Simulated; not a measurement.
Species: Ga7P7H20 rod of 2 cages (charge 0, multiplicity 1).

Question: Give a relaxed geometry from PBE-D3(BJ)/def2-SVP.

Answer: the end point of this relaxation.
Bond lengths (Å): Ga1–P2 2.363, Ga1–P3 2.363, Ga1–P4 2.463, Ga1–H15 1.574, P2–Ga5 2.472, P2–Ga7 2.363, P2–H16 1.433, P3–Ga6 2.473, P3–Ga8 2.363, P3–H17 1.433, P4–Ga9 2.390, P4–H18 1.432, P4–H19 1.432, Ga5–P10 2.404, Ga5–H20 1.581, Ga5–H21 1.582, Ga6–P10 2.404, Ga6–H22 1.581, Ga6–H23 1.582, Ga7–P11 2.363, Ga7–P12 2.463, Ga7–H24 1.574, Ga8–P11 2.363, Ga8–P13 2.463, Ga8–H25 1.574, Ga9–P12 2.390, Ga9–P13 2.390, Ga9–H26 1.571, P10–Ga14 2.404, P10–H27 1.434, P11–Ga14 2.473, P11–H28 1.433, P12–H29 1.432, P12–H30 1.432, P13–H31 1.432, P13–H32 1.432, Ga14–H33 1.581, Ga14–H34 1.581. Angles (°): P2–Ga1–P3 104.6, P2–Ga1–P4 105.6, P2–Ga1–H15 117.5, P3–Ga1–P4 105.6, P3–Ga1–H15 117.5, P4–Ga1–H15 104.9, Ga1–P2–Ga5 110.6, Ga1–P2–Ga7 116.4, Ga1–P2–H16 105.4, Ga5–P2–Ga7 110.0, Ga5–P2–H16 108.6, Ga7–P2–H16 105.4, Ga1–P3–Ga6 110.6, Ga1–P3–Ga8 116.4, Ga1–P3–H17 105.4, Ga6–P3–Ga8 110.0, Ga6–P3–H17 108.6, Ga8–P3–H17 105.4, Ga1–P4–Ga9 122.8, Ga1–P4–H18 110.7, Ga1–P4–H19 110.7, Ga9–P4–H18 106.0, Ga9–P4–H19 106.0, H18–P4–H19 97.7, P2–Ga5–P10 96.9, P2–Ga5–H20 104.7, P2–Ga5–H21 104.4, P10–Ga5–H20 111.4, P10–Ga5–H21 111.2, H20–Ga5–H21 124.1, P3–Ga6–P10 96.9, P3–Ga6–H22 104.7, P3–Ga6–H23 104.4, P10–Ga6–H22 111.4, P10–Ga6–H23 111.2, H22–Ga6–H23 124.1, P2–Ga7–P11 104.7, P2–Ga7–P12 105.6, P2–Ga7–H24 117.4, P11–Ga7–P12 105.5, P11–Ga7–H24 117.5, P12–Ga7–H24 104.9, P3–Ga8–P11 104.7, P3–Ga8–P13 105.6, P3–Ga8–H25 117.4, P11–Ga8–P13 105.6, P11–Ga8–H25 117.5, P13–Ga8–H25 104.9, P4–Ga9–P12 99.8, P4–Ga9–P13 99.8, P4–Ga9–H26 117.9, P12–Ga9–P13 99.8, P12–Ga9–H26 118.0, P13–Ga9–H26 118.0, Ga5–P10–Ga6 116.5, Ga5–P10–Ga14 116.1, Ga5–P10–H27 101.4, Ga6–P10–Ga14 115.9, Ga6–P10–H27 101.4, Ga14–P10–H27 101.5 (the first ones only).
